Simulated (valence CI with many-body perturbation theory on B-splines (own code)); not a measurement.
## Energy levels of Ts84+

Calculated by relativistic CI+MBPT: five valence electrons over a frozen Dirac-Fock core [Ar] 3d10, a basis of 9 s, 9 p, 8 d, 6 f, 3 g, 1 h functions for each j, with the one-electron correlation potential Σ1, the two-electron term Σ2, the three-electron term Σ3, Breit, model QED; selected CI, second order for the rest, scaled by the run's own slope (own B-spline code, finite nucleus).

The last digits are not significant, and no measured levels were compared; by estimate large intervals hold to a few tenths of a per cent, small ones and those within an open d or f shell to about a per cent. Among the levels kept, up to 760 cm⁻¹ of a level comes from second order outside the variational space, and about a tenth of that is noise between levels of different J, which matters for small intervals. The start configuration was taken from a lighter ion of the sequence.

Levels 1 to 34 of 34, with energies above the lowest level, (4s^2 4p1/2^2 4p3/2) J=3/2. "Leading %" is the weight of the configuration and term that name the level; weights of strongly mixed levels are sums over their largest components and can fall short, so below about 35 % the name and the second component can differ from the true leading terms, or belong to a minority configuration. In the jj column 3d3/2^4 stands for four electrons in 3d with j = 3/2.

```csv
No.,Configuration,Term,J,E (Ry),Leading %,g,Second component,Leading jj
1,4s²4p³,²P°,3/2,0.00,50,1.322,28 % 4s²4p³ ²D°,4s^2 4p1/2^2 4p3/2 (100 %)
2,4s²4p²4d,²D,3/2,23.49,44,0.780,32 % 4s²4p²4d ⁴F,4s^2 4p1/2^2 4d3/2 (100 %)
3,4s²4p²4d,²D,5/2,40.07,37,1.187,18 % 4s²4p²4d ⁴D,4s^2 4p1/2^2 4d5/2 (100 %)
4,4s²4p²4f,²F°,5/2,64.82,42,0.841,29 % 4s²4p²4f ⁴G°,4s^2 4p1/2^2 4f5/2 (100 %)
5,4s²4p²4f,²F°,7/2,70.22,38,1.129,17 % 4s²4p²4f ⁴F°,4s^2 4p1/2^2 4f7/2 (100 %)
6,4s²4p³,⁴S°,3/2,90.46,55,1.453,44 % 4s²4p³ ²D°,4s^2 4p1/2 4p3/2^2 (100 %)
7,4s²4p³,²D°,5/2,91.11,100,1.182,,4s^2 4p1/2 4p3/2^2 (100 %)
8,4s²4p³,²P°,1/2,92.10,100,0.640,,4s^2 4p1/2 4p3/2^2 (100 %)
9,4s4p⁴,⁴P,5/2,106.94,66,1.450,32 % 4s4p⁴ ²D,4s 4p1/2^2 4p3/2^2 (98 %)
10,4s4p⁴,²S,1/2,109.07,63,1.988,22 % 4s4p⁴ ⁴P,4s 4p1/2^2 4p3/2^2 (95 %)
11,4s4p⁴,²P,3/2,109.16,49,1.177,31 % 4s4p⁴ ²D,4s 4p1/2^2 4p3/2^2 (91 %)
12,4s²4p²4d,⁴F,5/2,113.71,46,0.956,44 % 4s²4p²4d ²F,4s^2 4p1/2 4p3/2 4d3/2 (99 %)
13,4s²4p²4d,⁴F,3/2,113.88,40,0.881,26 % 4s²4p²4d ⁴D,4s^2 4p1/2 4p3/2 4d3/2 (98 %)
14,4s²4p²4d,⁴D,1/2,113.89,80,0.187,13 % 4s²4p²4d ²P,4s^2 4p1/2 4p3/2 4d3/2 (99 %)
15,4s²4p²4d,²G,7/2,114.46,58,1.000,25 % 4s²4p²4d ²F,4s^2 4p1/2 4p3/2 4d3/2 (100 %)
16,4s²4p²4d,²D,5/2,116.56,39,1.129,24 % 4s²4p²4d ²F,4s^2 4p1/2 4p3/2 4d3/2 (98 %)
17,4s²4p²4d,²D,3/2,116.86,37,1.176,27 % 4s²4p²4d ²P,4s^2 4p1/2 4p3/2 4d3/2 (92 %)
18,4s²4p²4d,²P,1/2,116.99,40,1.662,32 % 4s²4p²4d ⁴P,4s^2 4p1/2 4p3/2 4d3/2 (96 %)
19,4s²4p²4d,⁴D,7/2,129.20,49,1.300,35 % 4s²4p²4d ⁴F,4s^2 4p1/2 4p3/2 4d5/2 (100 %)
20,4s²4p²4d,²G,9/2,129.96,66,1.171,34 % 4s²4p²4d ⁴F,4s^2 4p1/2 4p3/2 4d5/2 (100 %)
21,4s4p³4d,⁴D°,5/2,130.16,29,1.227,16 % 4s4p³4d ⁶D°,4s 4p1/2^2 4p3/2 4d3/2 (99 %)
22,4s4p³4d,⁴D°,3/2,130.22,30,1.226,18 % 4s4p³4d ⁶D°,4s 4p1/2^2 4p3/2 4d3/2 (99 %)
23,4s²4p²4d,²P,3/2,130.23,49,1.312,22 % 4s²4p²4d ⁴P,4s^2 4p1/2 4p3/2 4d5/2 (99 %)
24,4s4p³4d,⁴P°,1/2,130.30,48,2.239,23 % 4s4p³4d ⁶D°,4s 4p1/2^2 4p3/2 4d3/2 (99 %)
25,4s²4p²4d,²F,5/2,130.49,39,1.095,33 % 4s²4p²4d ²D,4s^2 4p1/2 4p3/2 4d5/2 (100 %)
26,4s4p³4d,²F°,7/2,130.95,28,1.200,22 % 4s4p³4d ⁴F°,4s 4p1/2^2 4p3/2 4d3/2 (99 %)
27,4s²4p²4d,⁴P,5/2,131.66,43,1.296,35 % 4s²4p²4d ²D,4s^2 4p1/2 4p3/2 4d5/2 (99 %)
28,4s²4p²4d,²F,7/2,131.96,69,1.134,18 % 4s²4p²4d ⁴F,4s^2 4p1/2 4p3/2 4d5/2 (99 %)
29,4s4p³4d,²D°,3/2,132.20,35,1.005,14 % 4s4p³4d ⁴D°,4s 4p1/2^2 4p3/2 4d3/2 (94 %)
30,4s²4p²4d,²D,3/2,132.33,60,0.934,23 % 4s²4p²4d ²P,4s^2 4p1/2 4p3/2 4d5/2 (100 %)
31,4s²4p²4d,²P,1/2,132.45,55,1.218,38 % 4s²4p²4d ²S,4s^2 4p1/2 4p3/2 4d5/2 (99 %)
32,4s4p³4d,²F°,5/2,132.71,37,0.926,20 % 4s4p³4d ⁴G°,4s 4p1/2^2 4p3/2 4d3/2 (97 %)
33,4s4p³4d,⁴D°,1/2,132.87,44,0.539,31 % 4s4p³4d ²P°,4s 4p1/2^2 4p3/2 4d3/2 (96 %)
34,4s²4p4d²,⁴G°,5/2,137.71,48,0.755,36 % 4s²4p4d² ²F°,4s^2 4p1/2 4d3/2^2 (96 %)
```

The ionisation energy to 4s²4p² ³P0 of the next ion comes out as 7410.7 eV. All 34 levels together are meant to be complete up to 137.74 Ry.

The run behind this took 63 s of wall time on one thread of Arm Neoverse V1. The host was shared, so the time is rough.
